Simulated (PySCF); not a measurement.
ECD: SMILES C(=CC)=C(F)N(C)C, C6H10FN

Geometry:
```csv
atom,x (Å),y (Å),z (Å)
C1,3.023,-0.442,-0.633
C2,2.083,0.653,-0.225
C3,0.947,0.492,0.412
C4,-0.178,0.189,1.031
F5,-0.255,0.247,2.370
N6,-1.367,-0.219,0.460
C7,-1.331,-0.497,-0.951
C8,-2.578,0.410,0.939
H9,3.162,-0.446,-1.728
H10,2.654,-1.428,-0.321
H11,4.020,-0.283,-0.190
H12,2.398,1.674,-0.493
H13,-2.258,-1.013,-1.242
H14,-0.478,-1.151,-1.180
H15,-1.233,0.419,-1.570
H16,-2.527,0.533,2.027
H17,-2.750,1.405,0.480
H18,-3.441,-0.231,0.707
```

Computed with TDDFT CAM-B3LYP/aug-cc-pVDZ circular dichroism and optical rotation, one conformer, gas phase in PySCF 2.14.0. Geometry: PBE0-D3(BJ)/def2-SVP.

No stereocentre is labelled: unless the shape is locked (an allene, a helicene, a hindered biaryl), the mirror image is equally populated and a measured rotation or CD is zero.

**Question.** Which excitations and rotatory strengths does the calculation give?

**Answer.** Rotatory strengths R in 10⁻⁴⁰ esu² cm², velocity form and length form (origin at the centre of mass); f in length form.
| state | E (eV) | λ (nm) | f | R (velocity) | R (length) | main |
| --- | --- | --- | --- | --- | --- | --- |
| 1 | 4.32 | 287 | 0.004 | +30.3 | +29.9 | HOMO→LUMO+4 0.53, HOMO→LUMO+3 0.12 |
| 2 | 5.08 | 244 | 0.052 | -29.6 | -29.8 | HOMO→LUMO 0.84 |
| 3 | 5.71 | 217 | 0.030 | +10.2 | +10.4 | HOMO→LUMO+1 0.79 |
| 4 | 5.79 | 214 | 0.009 | +6.9 | +6.2 | HOMO→LUMO+2 0.63, HOMO→LUMO+3 0.18 |
| 5 | 5.89 | 210 | 0.007 | +12.4 | +12.8 | HOMO→LUMO+3 0.48, HOMO→LUMO+2 0.16 |
| 6 | 6.16 | 201 | 0.113 | +21.5 | +22.6 | HOMO→LUMO+6 0.18, HOMO→LUMO+12 0.14 |
| 7 | 6.33 | 196 | 0.029 | -10.8 | -10.8 | HOMO→LUMO+5 0.67, HOMO→LUMO+6 0.14 |
| 8 | 6.48 | 191 | 0.021 | +1.0 | +1.2 | HOMO−1→LUMO 0.36, HOMO→LUMO+8 0.12 |
| 9 | 6.49 | 191 | 0.044 | -54.8 | -55.4 | HOMO→LUMO+7 0.21, HOMO→LUMO+6 0.19 |
| 10 | 6.58 | 188 | 0.037 | +3.6 | +3.0 | HOMO→LUMO+7 0.26, HOMO→LUMO+12 0.18 |
| 11 | 6.81 | 182 | 0.010 | -6.4 | -7.1 | HOMO→LUMO+9 0.69 |
| 12 | 6.85 | 181 | 0.042 | -21.5 | -21.6 | HOMO→LUMO+8 0.19, HOMO−1→LUMO+4 0.17 |

Among the states computed, the strongest CD band (largest |R|) is state 9. The largest dissymmetry factor in size, g = 4R/(D+G), with D and G the electric and magnetic dipole strengths, is +0.051 for state 1 (velocity form, f = 0.004), among bands with |R| over 0.5. The mirror image has the same energies and oscillator strengths and all R with the opposite sign.

Cost: the PySCF run behind this (18 atoms in its input) took 1.9 min on one thread of Intel Xeon Platinum 8488C, with a peak memory of 1.2 GiB. The host was shared with other jobs.
